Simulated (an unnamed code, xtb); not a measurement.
# Relative energy of two isomers of C5H4O3

Structure I: `O=C(O)c1ccco1`, a singlet. Structure II: `O=CC1=COC(=O)C1`, a singlet. Both are isolated molecules in the gas phase, relaxed with PBE0-D3(BJ)/def2-SVP; the shapes shown needn't be the lowest conformers.

I (Å):

```xyz
12

C    -0.8522    0.2122    2.4351
C    -0.3491   -0.4580    1.2348
C     0.8990   -0.9596    0.9738
C     0.8356   -1.5008   -0.3393
C    -0.4457   -1.2834   -0.7677
O    -0.1749    0.4175    3.4115
O    -2.1363    0.5715    2.3360
O    -1.1634   -0.6569    0.1735
H    -2.3585    1.0000    3.1763
H     1.7440   -0.9316    1.6574
H     1.6318   -1.9881   -0.8973
H    -0.9668   -1.5160   -1.6933
```

II (Å):

```xyz
12

C    -1.2631    0.9503    1.7030
C    -0.4977   -0.2244    1.3146
C     0.2090   -1.0291    2.1326
C     0.5399   -1.9716    0.1378
C    -0.3494   -0.7635   -0.0690
O    -1.8800    1.6369    0.9233
O     0.8260   -2.0512    1.5041
O     0.9722   -2.7648   -0.6283
H    -1.2437    1.1835    2.7982
H     0.3562   -0.9805    3.2122
H     0.1262   -0.0609   -0.7725
H    -1.3011   -1.0705   -0.5322
```

Q: Estimate which is lower in electronic energy at CCSD(T)/def2-SVP + ΔMP2/def2-TZVPP, and by roughly how much.

A: The CCSD(T)/def2-SVP + ΔMP2/def2-TZVPP calculation puts structure I lower, by 0.392 eV.

How the difference moves with the method:

```csv
level,geometry,E(II) − E(I) (eV),departure from the last row (eV),"job, with rough time for the two"
GFN2-xTB,GFN2-xTB,+0.642,+0.250,optimisation
HF/STO-3G,GFN2-xTB,+0.069,−0.322,"single point, 0.38 s"
r2SCAN-D4/def2-SVP,GFN2-xTB,+0.445,+0.053,"single point, 2.9 s"
PBE0-D3(BJ)/def2-SVP,PBE0-D3(BJ)/def2-SVP,+0.444,+0.053,"optimisation, 30 s"
HF/def2-SVP,PBE0-D3(BJ)/def2-SVP,+0.264,−0.128,part of the CCSD(T) run
MP2/def2-SVP,PBE0-D3(BJ)/def2-SVP,+0.498,+0.106,part of the CCSD(T) run
CCSD(T)/def2-SVP,PBE0-D3(BJ)/def2-SVP,+0.340,−0.052,single point
CCSD(T)/def2-SVP + ΔMP2/def2-TZVPP,PBE0-D3(BJ)/def2-SVP,+0.392,,"single point, 50 s"
```

As drawn, II has 1 C=O, 2 C–C, 1 C=C, 1 C–O, 1 C–H in place of 3 C∷C, 2 C∷O, 1 O–H (∷ is an aromatic bond). Structure I has a 5-membered ring (with an aromatic ring), II a 5-membered ring.

The levels shown agree on the order. The largest departure from CCSD(T)/def2-SVP + ΔMP2/def2-TZVPP is that of HF/STO-3G, 0.322 eV. The last row adds to CCSD(T) the change of the MP2 difference between the two basis sets, here +0.052 eV.

With thermal terms from frequencies at re-optimised GFN2-xTB minima (ideal gas, soft modes damped towards free rotors, one conformer each, 298.15 K, 1 atm): on the last row, ΔE + ΔZPE = +0.345, ΔH = +0.352, ΔG = +0.340 eV.

The correlated steps freeze 8 core orbitals. Programs: unnamed code, xtb 6.7.1; the last row on 2 threads of Intel(R) Xeon(R) 6975P-C (Granite Rapids) on a shared host.
